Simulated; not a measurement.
All-electron atom: Hs VII in [Rn] 5f14 6d2. All-electron calculation, scalar-relativistic Kohn-Sham, BLYP, spin-polarised, spherical densities, finite nucleus; open shells are filled with parallel spins first (spin-orbit coupling, left out, can overturn this in heavy ions); Fermi nuclear charge, rms radius 5.97 fm (estimated from 0.836 A^(1/3) + 0.57 fm). Program: a radial shooting solver on a logarithmic mesh with Libxc functionals.

Normalised radial functions P(r) = r R(r), r in bohr:

r            5f up    6d up
0.0005426   0.0000   0.0000
0.0007295   0.0000   0.0000
0.0009808   0.0000   0.0000
0.001319    0.0000   0.0001
0.001773    0.0000   0.0001
0.002384    0.0000   0.0002
0.003205    0.0000   0.0005
0.004309    0.0000   0.0011
0.005793    0.0001   0.0023
0.007788    0.0002   0.0048
0.01047     0.0005   0.0099
0.01408     0.0015   0.0199
0.01893     0.0041   0.0383
0.02545     0.0109   0.0699
0.03421     0.0278   0.1177
0.046       0.0661   0.1766
0.06185     0.1447   0.2221
0.08315     0.2832   0.2050
0.1118      0.4776   0.0749
0.1503      0.6578  -0.1470
0.2021      0.6659  -0.3036
0.2739      0.3227  -0.1806
0.3682     -0.3301   0.1958
0.495      -0.9807   0.4551
0.6656     -1.2430   0.2425
0.8948     -1.0456  -0.3278
1.203      -0.6385  -0.8110
1.617      -0.2831  -0.8922
2.175      -0.0851  -0.6089
2.924      -0.0152  -0.2536
3.931      -0.0013  -0.0568
5.285      0.0000  -0.0057

5f up: eigenvalue -115.35 eV, 1 radial node at r = 0.321 bohr, <r> = 0.795 bohr, 90 % of the charge inside 1.21 bohr. 6d up: eigenvalue -70.445 eV, 3 radial nodes at r = 0.124, 0.319, 0.763 bohr, <r> = 1.65 bohr, 90 % of the charge inside 2.37 bohr.

Cost: the run behind this took 0.51 s of wall time on one thread (processor not recorded).
